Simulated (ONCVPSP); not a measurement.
## Pseudopotential generation for polonium: ONCV, PBEsol, scalar-relativistic.

* Element: polonium
* Generator: ONCVPSP 4.0.1
* Type: optimised norm-conserving Vanderbilt (ONCV)
* Functional: PBEsol
* Relativity: scalar-relativistic
* Frozen core: [Xe] 4f14 5d10
* Valence charge: 6
* Reference configuration: 6s1.75 6p4.25
* Partial waves: 6s: rc 1.80 bohr, ncon 4, nbas 8, qcut 2.9 1/bohr, 2 projectors, debl 2.7 Ha; 6p: rc 2.35 bohr, ncon 4, nbas 7, qcut 2.9 1/bohr, 2 projectors, debl 1.1 Ha; d scattering state at 0.15 Ha: rc 2.45 bohr, ncon 4, nbas 7, qcut 4.1 1/bohr, 1 projector
* Local potential: polynomial inside 1.50 bohr (lpopt 5, dvloc0 -1 Ha)
* Core correction: none

All-electron outer shells of the reference configuration (PBEsol, scalar-relativistic, ld1.x):

```json
{"shell": "5p", "level (eV)": "-106.57", "outermost node (bohr)": "0.47", "outermost maximum (bohr)": "0.83"}
{"shell": "5d", "level (eV)": "-33.60", "outermost node (bohr)": "0.50", "outermost maximum (bohr)": "0.99"}
{"shell": "6s", "level (eV)": "-17.22", "outermost node (bohr)": "0.96", "outermost maximum (bohr)": "1.79"}
{"shell": "6p", "level (eV)": "-5.81", "outermost node (bohr)": "1.11", "outermost maximum (bohr)": "2.30"}
```

Results:

```json
{
 "Cutoffs needed": "41 Ha and 52 Ha (the cutoffs (Ha) at which the residual kinetic energy of the hardest occupied pseudo-wave falls to 1 and 0.1 mHa per electron)",
 "Ghost test": "ghosts flagged at negative energy: s at -28.7 eV; GHOST(+) flagged for d at 6.6 eV, p at 29.1 eV; a true bound ghost makes a file unfit for plane-wave use",
 "Largest excitation error": "-44 meV (all-electron minus pseudo) for 6s2 6p2, out of 4 test configurations"
}
```

Generation and tests took about 6.5 s on one core of a shared server CPU.
